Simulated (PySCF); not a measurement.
**Ionisation energy along the 16-electron series**

Calculated with PySCF 2.14 and a two-component X2C-1e Hamiltonian (Gaussian nucleus, no Breit or QED terms), each ion in its own even-tempered basis scaled to its charge; GMP2 freezes 1s2 and drops the highest virtual spinors. Values in eV. NIST values: (m) measured, (s) semi-empirical, (t) theoretical.

```csv
ion,configuration,GHF (spin-free),GMP2 (spin-free),GHF (screened spin-orbit),GMP2 (screened spin-orbit),NIST
Fm⁸⁴⁺,[Ne] 3s2 3p4,12613.5,12615.1,12225.8,12226.7,12220 ± 200 (t)
Md⁸⁵⁺,[Ne] 3s2 3p4,12920.8,12922.4,12513.9,12514.8,12500 ± 220 (t)
No⁸⁶⁺,[Ne] 3s2 3p4,13232.5,13234.1,12805.7,12806.5,12800 ± 240 (t)
```

Between Z = 100 and Z = 102 the GMP2 (screened spin-orbit) value grows as Z to the power 2.34.
